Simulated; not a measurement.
Reaction (formal exchange of groups at the Al–N bond): `[SiH3][NH][AlH][Cl]` + `C[SiH2]C` → `C[SiH](C)[AlH][Cl]` + `N[SiH3]`

Calculated with an electronic-structure code (gas phase, PBE0-D4/def2-TZVP geometries, no zero-point term in ΔE). CCSD(T)/CBS adds triple-zeta CCSD(T) − MP2 to the extrapolated MP2 energy (def2 sets, frozen cores). This one scheme is used for every species. Functionals use def2-TZVPP. B3LYP here is the variant with VWN-RPA as its local correlation; programs differ in this. Each species was taken in one conformer, which may not be the lowest.

CCSD(T)/CBS gives +26.7 kcal/mol.

Q: Another level gave +27.3 kcal/mol. Which?
A. PBE/def2-TZVPP
B. HF/def2-TZVPP
C. CCSD/def2-TZVPP
D. B3LYP-D4/def2-TZVPP

A: C. CCSD/def2-TZVPP 27.3, B3LYP-D4 26.3, HF/def2-TZVPP 29.1, PBE 21.7 kcal/mol.

Largest T1 diagnostic among the species: 0.010.

From PBE to PBE0 (25 % exact exchange), in def2-TZVPP and without D4, ΔE moves by +1.2 kcal/mol.

CCSD(T)/CBS has its own doubt, a few kJ/mol and more with outer-core shells, so smaller differences from it don't rank the levels.

Wall times of runs on species here (7 to 13 atoms): PBE0-D4/def2-TZVPP single point (4 runs), 0.6 to 5.5 s each; PBE0-D4/def2-TZVP vibrational analysis (3 runs), 15 s to 3.2 min each. They ran on 2 to 4 threads of Arm Neoverse V1 or Arm Neoverse V2 (where recorded). Some hosts were shared with other jobs. The program was a development build.
